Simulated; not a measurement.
A set of 12 reactions (ligand exchange), with CCSD(T)/CBS values in kJ/mol:

```csv
reaction,ΔE
`[OH][GeH2][OH]` + `C[SiH](O)O` → `C[SiH](O)[O][GeH2][OH]` + H₂O,-27.5
`BBCBI` + `C[SiH](O)F` → `BBO[SiH](C)F` + `CBI`,-100.4
`N[SiH](O)[Si](N)(Cl)Cl` + CH₃NH₂ → `CN[SiH](N)O` + `N[SiH](Cl)Cl`,-78.2
`C#CBO` + NH₃ → `C#CBN` + H₂O,-1.9
`BC(Cl)C(=C)F` + `C[SiH](S)Cl` → `BS[SiH](C)Cl` + `C=C(F)CCl`,-77.5
`C=N[SiH2]N` + `N[SiH](S)Cl` → `N[SiH2]S[SiH](N)Cl` + `C=N`,-31.3
`CNC(N)[SiH3]` + `[SiH3]SS` → `[SiH3]SS[SiH3]` + `CNCN`,-84.5
`N[SiH]([SiH3])O[SiH3]` + `CSBO` → `CSBO[SiH3]` + `N[SiH2]O[SiH3]`,-96.2
`[SiH3]SB1BC1` + NH₃ → `NB1BC1` + `[SiH3]S`,-31.2
`F[SiH]([SiH3])[CH2][AlH2]` + `[SiH3]OCS` → `[SiH3]OCS[SiH3]` + `F[SiH2][CH2][AlH2]`,-57.7
`[SiH3]C([SiH3])S` + `O[SiH](Br)O[SiH3]` → `[SiH3]O[SiH](Br)O[SiH3]` + `[SiH3]CS`,-101.4
`[SiH3][O][Hf]([Cl])([Cl])[Cl]` + `CC(N)N` → `CC(N)N[SiH3]` + `[OH][Hf]([Cl])([Cl])[Cl]`,67.1
```

Computed with an electronic-structure code on PBE0-D4/def2-TZVP structures; ΔE is electronic, products minus reactants. CCSD(T)/CBS adds triple-zeta CCSD(T) − MP2 to the extrapolated MP2 energy (def2 sets, frozen cores). This one scheme is used for every species. Functionals use def2-TZVPP. B3LYP here is the variant with VWN-RPA as its local correlation; programs differ in this. Elements past krypton have def2 core potentials. For Br, Ge, Hf, I outer-core shells are correlated without core-valence functions, which leaves a few kJ/mol of doubt a bond. Scalar relativity is left out up to krypton. One conformer a species, not always the lowest. Close contacts that the SMILES don't draw, and that count in the energies: Cl···B 2.12 Å in `BC(Cl)C(=C)F`.

Q: Give the mean, mean absolute and largest difference (level minus CCSD(T)/CBS, kJ/mol) for: PBE-D4, r2SCAN-D4, PBE0-D4, B3LYP-D4, ωB97M-V, B2PLYP, PBE, r2SCAN, B3LYP, HF/def2-TZVPP, MP2/def2-TZVPP, CCSD(T)/def2-TZVPP, HF/def2-QZVPP, MP2/CBS(def2). (Best estimate.)

A: Computed: 
| level | mean | mean absolute | largest |
| --- | --- | --- | --- |
| PBE-D4 | 8.5 | 11.3 | 29.1 |
| r2SCAN-D4 | 3.1 | 4.2 | 9.0 |
| PBE0-D4 | 4.6 | 7.3 | 20.6 |
| B3LYP-D4 | 0.0 | 3.3 | 8.5 |
| ωB97M-V | -0.1 | 2.7 | -8.5 |
| B2PLYP | -0.7 | 4.9 | 9.7 |
| PBE | 8.8 | 10.9 | 26.9 |
| r2SCAN | 3.2 | 4.2 | 8.9 |
| B3LYP | 0.5 | 6.1 | -17.6 |
| HF/def2-TZVPP | -9.7 | 18.4 | -27.7 |
| MP2/def2-TZVPP | -1.2 | 3.3 | -9.4 |
| CCSD(T)/def2-TZVPP | 0.6 | 1.5 | 2.8 |
| HF/def2-QZVPP | -10.1 | 19.3 | -30.1 |
| MP2/CBS(def2) | -1.8 | 3.8 | -10.4 |

The largest T1 diagnostic in the set is 0.015, for `C#CBO` (customary mark 0.02).

CCSD(T)/CBS is a level of theory with its own doubt, and the functionals carry their triple-zeta basis error, so these figures describe this set and don't rank the functionals.

Wall-clock times of runs on species here (3 to 15 atoms): PBE-D4/def2-TZVPP single point (46 runs), 0.25 to 12 s each on 2 to 4 threads, plus one NVIDIA H100 GPU for 6 of the runs; B3LYP-D4/def2-TZVPP single point (46 runs), 0.25 to 15 s each on 2 to 4 threads, plus one NVIDIA H100 GPU for 6 of the runs; MP2/def2-QZVPP single point (43 runs), 4 to 65 s each on 2 to 4 threads, plus one NVIDIA H100 GPU for 6 of the runs; PBE0-D4/def2-TZVP vibrational analysis (34 runs), 0.8 s to 6.2 min each on 2 to 4 threads, plus one NVIDIA H100 GPU for one of the runs. They ran on various AMD EPYC, Arm Neoverse and Intel Xeon processors (where recorded). Some hosts and some GPUs were shared, so the times are rough. The program was a development build.
